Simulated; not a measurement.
Species: Hs II. Configuration: [Rn] 5f14 6d5 7s2 (the NIST ground configuration). Method: scalar-relativistic Kohn-Sham, LB94 model potential, spin-polarised, spherical densities, finite nucleus; open shells are filled with parallel spins first (spin-orbit coupling, left out, can overturn this in heavy ions); Fermi nuclear charge, rms radius 5.97 fm (estimated from 0.836 A^(1/3) + 0.57 fm); computed with a radial shooting solver on a logarithmic mesh with Libxc functionals.

Radial electron density D(r) = 4 pi r^2 rho(r):

```
   r/bohr * D(r) (the largest magnitude, 222, reaches the edge; | marks zero)
 0.001609 |                    *
 0.001873 |                       *
 0.002198 |                           *
 0.002559 |                              *
 0.003003 |                                 *
 0.003496 |                                    *
 0.004069 |                                      *
 0.004775 |                                        *
 0.005559 |                                        *
 0.006472 |                                        *
 0.007595 |                                       *
 0.008842 |                                     *
  0.01038 |                                    *
  0.01208 |                                  *
  0.01406 |                                  *
   0.0165 |                                    *
  0.01921 |                                        *
  0.02254 |                                              *
  0.02625 |                                                   *
  0.03055 |                                                      *
  0.03585 |                                                      *
  0.04174 |                                                   *
  0.04859 |                                              *
  0.05702 |                                           *
  0.06639 |                                            *
   0.0779 |                                                  *
  0.09069 |                                                      *
   0.1056 |                                                    *
   0.1239 |                                             *
   0.1442 |                                      *
   0.1679 |                                    *
   0.1971 |                                       *
   0.2294 |                                         *
   0.2692 |                                    *
   0.3134 |                           *
   0.3648 |                  *
   0.4282 |               *
   0.4984 |                *
   0.5849 |               *
   0.6809 |             *
   0.7927 |         *
   0.9303 |      *
    1.083 |     *
    1.261 |   *
     1.48 |  *
    1.722 | *
    2.021 |*
    2.353 |*
    2.739 |*
    3.215 *
    3.742 *
    4.357 *
    5.113 *
    5.952 *
    6.985 *
    8.131 *
```

D(r) has 5 maxima, at r = 0.00583, 0.0331, 0.0952, 0.226, 0.519 bohr, and minima at 0.0131, 0.0584, 0.164, 0.439 bohr, inside which lie 1.79, 10.56, 30.39, 63.08 electrons.

Run time: the calculation behind this took 2.1 s on one thread (processor not recorded).
